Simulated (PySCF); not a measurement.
The isolated species `C=C(C#N)[SiH2]N` is ionised with synchrotron light (hν = 1050.0 eV). Calculated photoelectron kinetic energies of its computed core levels, recoil neglected:

| line | kinetic energy (eV) |
| --- | --- |
| 1 | 942.72 |
| 2 | 942.10 |
| 3 | 758.92 |
| 4 | 758.53 |
| 5 | 757.90 |
| 6 | 645.30 |
| 7 | 645.12 |

The calculation used delta-SCF UKS SCAN, pcX-2 on the ionised atom, pcseg-1 elsewhere, spin-free X2C in PySCF.

Q: Which element, shell and site does each line come from? Numbering: `[CH2:1]=[C:2]([C:3]#[N:4])[SiH2:5][NH2:6]`.

A: Against the vacuum level, binding energy = hν − kinetic energy.

```tsv
line	binding energy (eV)	level	atoms	environment
1	107.28	Si 2p3/2	Si5	SiH2 silicon
2	107.90	Si 2p1/2	Si5	SiH2 silicon
3	291.08	C 1s	C1	terminal =CH2 carbon
4	291.47	C 1s	C2	fully substituted alkene carbon
5	292.10	C 1s	C3	nitrile carbon
6	404.70	N 1s	N4	nitrile nitrogen
7	404.88	N 1s	N6	silicon-bound nitrogen
```

Out of reach at this photon energy: Si 1s (1847.1 eV).

Q: Where does line 6 move with hν = 1486.6 eV?

A: To 1486.6 − 404.70 = 1081.90 eV; every photoline shifts by the change in photon energy, +436.6 eV.

The listed C 1s values span 1.02 eV, from C1 (bonded to C (double bond) and 2 H) to C3 (bonded to N (triple bond) and C). Summing the Pauling electronegativity differences to the bonded atoms, each weighted by its formal bond order, gives -0.70 for the lowest site and +1.47 for the highest; no listed site has a larger sum than the highest.

Q: Express the binding energy of N 1s of N4 in atomic units and per mole.

A: 404.70 eV = 14.8725 Eh = 39048 kJ/mol.

Other core shells, valence and Auger electrons aren't listed. Spin–orbit and ligand-field terms were added within each 2p shell after the spin-free SCF. 2p1/2 minus 2p3/2 (ligand field included): Si 0.62 eV. Isolated species at its GFN2-xTB geometry (one conformer only).

The values belong to the conformer `[CH2:1]=[C:2]([C:3]#[N:4])[SiH2:5][NH2:6]`: C1–C2–Si5–N6 -147°, H–N6–Si5–C2 -36°, H–N6–Si5–C2 -179°.

The PySCF run behind this (12 atoms in its input) took 1.8 min of wall time on one thread of Arm Neoverse N1, with a peak memory of 0.5 GiB. The host was shared with other jobs.
